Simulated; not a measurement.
Isoelectronic series with 27 electrons, each ion in its NIST ground configuration. Calculated with a radial shooting solver on a logarithmic mesh with Libxc functionals: scalar-relativistic Kohn-Sham, PBE, spin-polarised, spherical densities, finite nucleus; open shells are filled with parallel spins first (spin-orbit coupling, left out, can overturn this in heavy ions); Fermi nuclear charge, rms radius of each element as measured or else 0.836 A^(1/3) + 0.57 fm. Total energies (hartree) and orbital eigenvalues (eV):

ion	configuration	E (hartree)	3d down	3d up	3p down	3p up
U65+	[Ar] 3d9	-24044.0282	-7563.342	-7570.952	-8401.003	-8407.117
Bk70+	[Ar] 3d9	-27268.8940	-8697.701	-8705.830	-9670.292	-9676.839
No75+	[Ar] 3d9	-30785.6957	-9913.761	-9922.414	-11042.14	-11049.13
Bh80+	[Ar] 3d9	-34627.6687	-11212.37	-11221.55	-12520.38	-12527.83

Time and hardware: 4 timed runs behind this took 0.15 s of wall time each, on one thread (processor not recorded).
